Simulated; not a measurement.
The gradient vanishes at this geometry of C2H5Al (point group Cs).

```xyz
8

C      0.8138    -0.2008     1.1117
C     -0.0424    -0.6733     0.1859
Al    -0.7680     0.5245    -1.1690
H      1.1204     0.8512     1.1273
H      1.2525    -0.8279     1.8970
H     -0.2951    -1.7399     0.2445
H     -0.2928     2.0495    -1.1092
H     -1.7884     0.0167    -2.2882
```
Charge 0, spin multiplicity 1.

Task: Is this stationary point a minimum or a saddle point for PBE-D3(BJ)/def2-TZVP, restricted as run? Give the evidence from the Hessian.

Result: Minimum. Vibrational wavenumbers (cm⁻¹): 153, 197, 401, 504, 603, 631, 760, 973, 975, 1028, 1244, 1392, 1578, 1861, 1873, 3020, 3038, 3097. The finite-difference Hessian keeps the D3 coordination weights fixed. The multiplicity was held at 1; other spin states were not compared, and one may lie lower.
